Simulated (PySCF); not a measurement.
Dipole moment and polarisability of `N#CC([SiH3])([SiH3])[SiH3]`

Species: C2H9NSi3.
SMILES with atom numbers: `[N:1]#[C:2][C:3]([SiH3:4])([SiH3:5])[SiH3:6]` (hydrogens: H7, H8, H9 on Si4; H10, H11, H12 on Si5; H13, H14, H15 on Si6)

Cartesian coordinates in Å at the PBE0-D3(BJ)/def2-SVP level; atoms count from 1:
```
atom  x, y, z in Å
N1     0.2066    0.6807    2.8669
C2     0.1712    0.4994    1.7198
C3     0.1287    0.2746    0.2971
Si4   -0.7985    1.7244   -0.5392
Si5    1.9177    0.1776   -0.3741
Si6   -0.7868   -1.3687   -0.0519
H7    -0.8247    1.4638   -2.0090
H8    -2.1906    1.7904   -0.0099
H9    -0.0749    2.9980   -0.2623
H10    1.8412   -0.0580   -1.8463
H11    2.6174    1.4653   -0.1009
H12    2.6318   -0.9525    0.2856
H13   -0.8138   -1.5710   -1.5308
H14   -0.0541   -2.4904    0.6018
H15   -2.1786   -1.2803    0.4747
```

Level: CAM-B3LYP/def2-SVPD (PySCF), static field, nuclei fixed, core orbitals frozen in the response. The polarisability tensor in these axes (au):

```
x   105.51   0.04   0.20
y     0.04 105.65   0.93
z     0.20   0.93 111.46
```

Q: Give the principal values, the mean and the anisotropy Δα = √{½[(α1 − α2)² + (α2 − α3)² + (α1 − α3)²]}.

A: Principal values 105.50, 105.52 and 111.61 au; mean 107.54 au = 15.94 Å³ = 17.73 × 10⁻⁴⁰ C²·m²/J; Δα = 6.11 au (6 % of the mean).

Q: What is the dipole moment, and where does it point?

A: (-0.12, -0.62, -3.91) D, 3.96 D in size, pointing from the negative to the positive side. Measured along this direction, the outermost atoms are N1 at the negative end and H13, H7 and H10 at the positive end.

Q: How large is μ²/3kT at 400 K beside α?

A: In Gaussian units μ²/3kT = 94.73 Å³ against 15.94 Å³, a ratio of 5.94; the Debye molar polarisation (4π/3)N_A(α + μ²/3kT) is 279.2 cm³/mol, leaving out the vibrational part.

Q: Sum over states: ᾱ = Σ f/ω², ω in Eh. What share falls to these 6 lowest TDDFT singlets (eV, f)? 6.96, 0.0000; 7.14, 0.0015; 7.14, 0.0015; 7.49, 0.0169; 7.49, 0.0170; 8.06, 0.0290.

A: They add up to 0.82 au, 0.8 % of the 107.54 au; the largest single term is 0.33 au, from the state at 8.06 eV. Terms in order: 0.00, 0.02, 0.02, 0.22, 0.22, 0.33 au. Higher excitations give the rest. The strengths listed sum to 0.066.

Q: Refractivity n − 1 of an ideal gas of it at 350 K and 1 atm, from the electronic α?

A: N = p/kT = 2.0968 × 10¹⁹ cm⁻³, so n − 1 = 2π × N × 15.94 × 10⁻²⁴ cm³ = 2100 × 10⁻⁶ at long wavelengths.

Q: Rayleigh depolarisation ratio (linearly polarised light, static tensor)?

A: ρ = 3Δα²/(45ᾱ² + 4Δα²) = 112.0/(520432 + 149.3) = 0.000215.

Isolated species at its PBE0-D3(BJ)/def2-SVP geometry, gas phase.

Cost: the TDDFT CAM-B3LYP/def2-SVPD run behind this (15 atoms in its input) took 94 s of wall time on one thread (processor not recorded).
